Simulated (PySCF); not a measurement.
## Distorted geometries of Nd(NC)3

Nd(NC)3 (singlet in the valence; each metal's 4f electrons, 3 of them, lie in its core potential, out of spins and levels). PySCF 2.14.0, RKS TPSS, Nd lcecp-1-SVP with ECP49, N def2-SVP, C def2-SVP; non-relativistic Hamiltonian with scalar-relativistic core potentials where named; density fitting; no spin-orbit coupling. Relaxed geometry:

```xyz
7

Nd    0.0000    0.0000    0.0000
N     2.2768    0.0000    0.0000
C     3.4744    0.0000    0.0000
N    -1.1384    1.9718    0.0000
C    -1.7372    3.0089    0.0000
N    -1.1384   -1.9718    0.0000
C    -1.7372   -3.0089    0.0000
```

**Question.** Order these distorted geometries by energy above the relaxed one, lowest first.
A.
```xyz
7

Nd    0.0322   -0.0429   -0.0803
N     2.3207   -0.0126   -0.0438
C     3.5101    0.0422    0.0311
N    -1.1800    1.9386    0.0790
C    -1.7361    3.0726    0.0020
N    -1.1790   -1.9493    0.0060
C    -1.7678   -3.0487    0.0060
```
B.
```xyz
7

Nd    0.1386   -0.0316   -0.2748
N     2.1106   -0.0662    0.2427
C     3.3192    0.0625   -0.0648
N    -1.0580    1.9940    0.1751
C    -1.8257    3.0141   -0.0034
N    -0.8713   -1.9979   -0.1365
C    -1.8134   -2.9748    0.0616
```
C.
```xyz
7

Nd   -0.0728    0.0397   -0.0437
N     2.5384   -0.0100    0.0340
C     3.3238   -0.1380    0.1074
N    -1.2506    2.0542    0.2795
C    -1.7133    2.9695    0.0374
N    -1.2055   -2.0414   -0.1300
C    -1.6200   -2.8741   -0.2845
```

**Answer.** A (0.34 eV), B (2.10 eV), C (28.52 eV).

**Question.** Which forces (eV/Å) act in the one that lies 2.10 eV up?

**Answer.** 
```
Nd  -4.62  1.58 -1.02
N    8.48  0.38  0.02
C   -4.05 -0.46  1.12
N   -3.64  4.63 -1.18
C    4.15 -5.48  0.99
N   -7.07 -7.59  1.50
C    6.75  6.95 -1.42
```
Forces carry noise of the integration grid, about 0.01 to 0.03 eV/Å.

No frequency check is given that shows the relaxed geometry to be a minimum. An lcecp potential fixes the number of 4f electrons, so in runs with it no electron can move into or out of that shell.

Timing: 4 timed runs behind this (inputs of 7 atoms) took 8.3 to 32 s of wall time each, on 2 threads of Arm Neoverse V1. The hosts were shared with other jobs.
